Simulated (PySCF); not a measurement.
GeFCl, SMILES [Ge]([F])[Cl] (connectivity only; charge and spin as stated), neutral, multiplicity 1. Heavy atoms are numbered as in [Ge:1]([F:2])[Cl:3].

Geometry optimised at r2SCAN-D4/def2-TZVP.

Level of theory: PBE/def2-TZVPD (PySCF).

Mulliken values depend strongly on the basis, most of all with diffuse functions as here. ESP charges are fitted to the potential on shells at 1.4 to 2.0 van der Waals radii. Atomic charges (e), one atom of each kind:

```csv
atom,Mulliken,IAO,meta-Löwdin,ESP fit
Ge1,0.58,0.76,0.72,(withheld)
F2,-0.28,-0.48,-0.46,(withheld)
Cl3,-0.29,-0.27,-0.26,(withheld)
```

Complete the blanks. (The exact figures need the calculation; the answer reports its results.)


- Ge1, ESP fit: 0.38
- F2, ESP fit: -0.23
- Cl3, ESP fit: -0.16
